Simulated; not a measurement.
Molecular dynamics of CH2SeSi

input.yaml

```yaml
crystal:
  periodic: [false, false, false]
  atoms:
    - { symbol: C, position_ang: [-0.231439, -0.897767, 1.026441] }
    - { symbol: Si, position_ang: [-0.010875, 0.520795, -0.081161] }
    - { symbol: Se, position_ang: [1.677546, -0.922874, -0.008113] }
    - { symbol: H, position_ang: [-1.13656, -0.609917, -0.375693] }
    - { symbol: H, position_ang: [-0.298673, 1.909772, -0.561475] }
magnetization:
  spin_polarized: true
basis:
  gaussian: { orbitals: def2-SVP }
hamiltonian:
  xc: pbe
  dispersion: d4
md:
  timestep: 0.5
  n_steps: 190
  ensemble: nve
  temperature: 300.0
  initial_velocities: maxwell_boltzmann
  seed: 3916
```

Run as:

```bash
$ dft run input.yaml --threads 2 --pin off --max-ram 3072MiB --backend cpu --events-out ev --progress --plain --runs-dir out
```

It starts at the highest image of a converged band, a first-order saddle point between two minima.

Output, in part (step lines, the closing report, with atoms numbered from 0):

```
md step     0: t =     0.00 fs  T =   300.0 K  F+E_penalty+E_count = -74265.42479942 eV  E_kin = 0.116334 eV  conserved = -74265.30846542 eV  (59 SCF iters)
md step     1: t =     0.50 fs  T =   296.8 K  F+E_penalty+E_count = -74265.42352592 eV  E_kin = 0.115078 eV  conserved = -74265.30844761 eV  (35 SCF iters)
md step     2: t =     1.00 fs  T =   288.2 K  F+E_penalty+E_count = -74265.42015445 eV  E_kin = 0.111742 eV  conserved = -74265.30841222 eV  (35 SCF iters)
md step     3: t =     1.50 fs  T =   275.5 K  F+E_penalty+E_count = -74265.41521672 eV  E_kin = 0.106851 eV  conserved = -74265.30836615 eV  (35 SCF iters)
md step     4: t =     2.00 fs  T =   260.7 K  F+E_penalty+E_count = -74265.40941705 eV  E_kin = 0.101101 eV  conserved = -74265.30831629 eV  (35 SCF iters)
md step     5: t =     2.50 fs  T =   245.7 K  F+E_penalty+E_count = -74265.40353140 eV  E_kin = 0.095264 eV  conserved = -74265.30826763 eV  (34 SCF iters)
md step     6: t =     3.00 fs  T =   232.3 K  F+E_penalty+E_count = -74265.39832069 eV  E_kin = 0.090096 eV  conserved = -74265.30822450 eV  (35 SCF iters)
md step     7: t =     3.50 fs  T =   222.5 K  F+E_penalty+E_count = -74265.39446176 eV  E_kin = 0.086272 eV  conserved = -74265.30819009 eV  (35 SCF iters)
[... lines left out ...]
Total energy: -74266.26978185 eV, -2729.2350749974 hartree
Atom 0 at    -1.003559    -0.631489     1.148595 Å, force     1.606905     1.380061    -0.320590 eV/Å
Atom 1 at     0.079291     0.360073    -0.032453 Å, force    -1.563096     0.259401     1.413076 eV/Å
Atom 2 at     1.772551    -0.899414    -0.054428 Å, force     0.337920    -0.138977    -0.275259 eV/Å
Atom 3 at    -1.665336    -0.956082     0.343737 Å, force    -1.148855    -1.194204    -0.658992 eV/Å
Atom 4 at    -0.524861     1.723129    -0.465056 Å, force     0.767126    -0.306281    -0.158234 eV/Å
Dipole moment:    -0.125783     0.348625    -0.386611 e Å
```

The steps, from the saved trajectory:

```csv
time (fs),T (K),potential energy less start (eV),conserved less start (meV/atom)
0,300,0.000,0.00
3,232,0.026,0.05
6,260,0.016,0.06
9,535,-0.091,0.10
12,1424,-0.436,0.08
15,2676,-0.921,0.10
18,3950,-1.419,-0.84
21,2822,-0.978,0.05
24,3091,-1.082,0.02
27,4227,-1.527,-0.72
30,4287,-1.551,-0.96
33,2810,-0.973,0.14
36,3093,-1.083,-0.03
39,4051,-1.458,-0.60
42,3344,-1.183,-0.51
45,1888,-0.616,0.06
48,901,-0.233,0.11
51,1015,-0.277,0.01
54,1280,-0.382,-0.48
57,1679,-0.536,-0.17
60,2517,-0.861,-0.33
63,1903,-0.621,0.13
66,2985,-1.042,-0.23
69,3212,-1.127,0.47
72,3393,-1.204,-0.79
75,2044,-0.675,0.29
78,3433,-1.218,-0.59
81,3247,-1.139,0.77
84,3273,-1.155,-0.49
87,1952,-0.640,0.17
90,2643,-0.910,-0.29
93,2446,-0.831,0.29
```

All steps were run. The conserved energy stayed within 1.1 meV per atom of its start (net change -0.49 meV per atom), so the integration is sound. The kinetic energy rose, since the run started high on the potential surface and went downhill. A run of 0.095 ps of so small a system gives no equilibrium averages.

Between its relaxed ends the band would form Si2–H4 and break C1–H4. These pairs go: Si2–H4 1.62 → 2.22 Å, C1–H4 1.69 → 1.09 Å. In the last frame they stand as before the step (other bonds may differ from the relaxed reactants and products). These pairs come and go: their bonding changes 12 times, last at 88 of 95 fs, so the outcome isn't settled. Also parted: C1–Se3 2.17 → 3.04 Å. It ends as one piece, CH2SeSi. Pairs count as bonded within 1.25 times the sum of covalent radii (0.12 Å more for H–H).

Last frame:

```xyz
5
Properties=species:S:1:pos:R:3
C -1.004 -0.631 1.149
Si 0.079 0.360 -0.033
Se 1.773 -0.899 -0.054
H -1.665 -0.956 0.344
H -0.525 1.723 -0.465
```

Run time: 15 min on 2 threads of AMD EPYC (Zen 3), on a shared host, peak memory 0.17 GiB.
